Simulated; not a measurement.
Reactions of `[CH3][Al]([OH])[F]`.

Calculated with an electronic-structure code (gas phase, PBE0-D4/def2-TZVP geometries, no zero-point term in ΔE). CBS: MP2 limit from def2 TZ/QZ plus the TZ coupled-cluster correction, frozen cores. This one scheme is used for every species. DFT in def2-TZVPP. For Br outer-core shells are correlated without core-valence functions, which leaves a few kJ/mol of doubt a bond. Scalar relativity is left out up to krypton. One conformer a species, not always the lowest. Close contacts that the SMILES don't draw, and that count in the energies: Cl···Al 2.59 Å in `[OH][Al]([F])[CH2]Cl`.

```
                                                         reaction  r2SCAN-D4 (kJ/mol)  ωB97X-V (kJ/mol)  CCSD(T)/def2-SVP (kJ/mol)  CCSD/CBS(def2) (kJ/mol)
          `[CH3][Al]([OH])[F]` + H₂S → `[CH3][Al]([F])[SH]` + H₂O                  25                28                         34                       25
`[CH3][Al]([OH])[F]` + `O[SiH3]` → `[OH][Al]([F])[O][SiH3]` + CH₄                -152              -149                       -162                     -156
            `[CH3][Al]([OH])[F]` + H–F → `[OH][Al]([F])[F]` + CH₄                -177              -173                       -182                     -176
         `[CH3][Al]([OH])[F]` + H₂O → `[CH3][Al]([OH])[OH]` + H–F                  55                55                         60                       55
         `[CH3][Al]([OH])[F]` + HBr → `[CH3][Al]([OH])[Br]` + H–F                  21                23                         32                       19
          `[CH3][Al]([OH])[F]` + NH₃ → `[NH2][Al]([OH])[F]` + CH₄                 -84               -82                        -85                      -85
      `[CH3][Al]([OH])[F]` + CH₃NH₂ → `C[NH][Al]([CH3])[F]` + H₂O                  51                51                         49                       48
      `[CH3][Al]([OH])[F]` + `CCl` → `[OH][Al]([F])[CH2]Cl` + CH₄                   0                 5                         -1                        6
```

Q: Give the CCSD(T)/CBS values in the same order. (An estimate is asked.)

A: Computed: 23, -153, -173, 54, 18, -84, 47, 4 kJ/mol.

Largest T1 diagnostic: 0.013, for `[OH][Al]([F])[F]`.

Wall times of runs on species here (2 to 12 atoms): CCSD(T)/def2-SVP single point (18 runs), 0.15 to 4.9 s each on 2 to 4 threads; r2SCAN-D4/def2-TZVPP single point (18 runs), 0.45 to 7 s each on 2 to 4 threads; CCSD(T)/def2-TZVPP single point (18 runs), 0.25 s to 2.5 min each on 2 to 4 threads, plus one NVIDIA H100 GPU for one of the runs; PBE0-D4/def2-TZVP vibrational analysis (18 runs), 0.8 s to 2.7 min each on 2 to 4 threads. They ran on various AMD EPYC and Arm Neoverse processors (where recorded). Some hosts and some GPUs were shared, and the program was a development build.
